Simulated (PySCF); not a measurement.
These 2 structures share the formula C5H12GaN. Computed with PBE0-D3(BJ)/def2-SVP geometry optimisation, gas phase in PySCF 2.14.0. One conformer each; no zero-point energy, no entropy. No frequencies were run at this level. Point groups hold within 0.08 Å.

Problem. Rank from lowest to highest electronic energy at this level (kcal/mol).
A. `CC#[N]->[Ga]([CH3])([CH3])[CH3]` (Ga(NCMe)Me3)
B. Ga(CNMe)Me3 (`C[N+]#[C-]->[Ga]([CH3])([CH3])[CH3]`)

Solution. A (0.0), B (20.2).

| SMILES | E (Eh) | E rel (kcal/mol) | dipole (D) | point group | A, B, C (MHz) |
| --- | --- | --- | --- | --- | --- |
| CC#[N]->[Ga]([CH3])([CH3])[CH3] | -2176.37846 | 0.0 | 7.05 | near C3v | 2538, 908.7, 906.9 |
| C[N+]#[C-]->[Ga]([CH3])([CH3])[CH3] | -2176.34622 | 20.2 | 7.10 | near C3v | 2546, 896.9, 895.8 |

Problem. How do the relative energies change in single points at B3LYP/pcSseg-1 (pcSseg-2 on Ga) (no added dispersion term) on the same geometries?

Solution. 
```tsv
SMILES	PBE0-D3(BJ)/def2-SVP (kcal/mol)	B3LYP/pcSseg-1 (pcSseg-2 on Ga) (kcal/mol)	shift
CC#[N]->[Ga]([CH3])([CH3])[CH3]	0.0	0.0	0.0
C[N+]#[C-]->[Ga]([CH3])([CH3])[CH3]	20.2	20.7	+0.5
```

Each column counts from its own lowest isomer. The order is unchanged; the largest shift is 0.5 kcal/mol.

Wall-clock times with 19 atoms in the input: B3LYP/pcSseg-1 Ga:pcSseg-2 NMR shielding (2 runs), 41 s to 1.9 min each; PBE0-D3(BJ)/def2-SVP geometry optimisation (2 runs), 1.9 to 5.3 min each. They ran on one thread of Arm Neoverse V2 or Intel Xeon at 2.5 GHz. The times give a sense of scale, and aren't a controlled comparison. The hosts were shared with other jobs, which can slow a run.
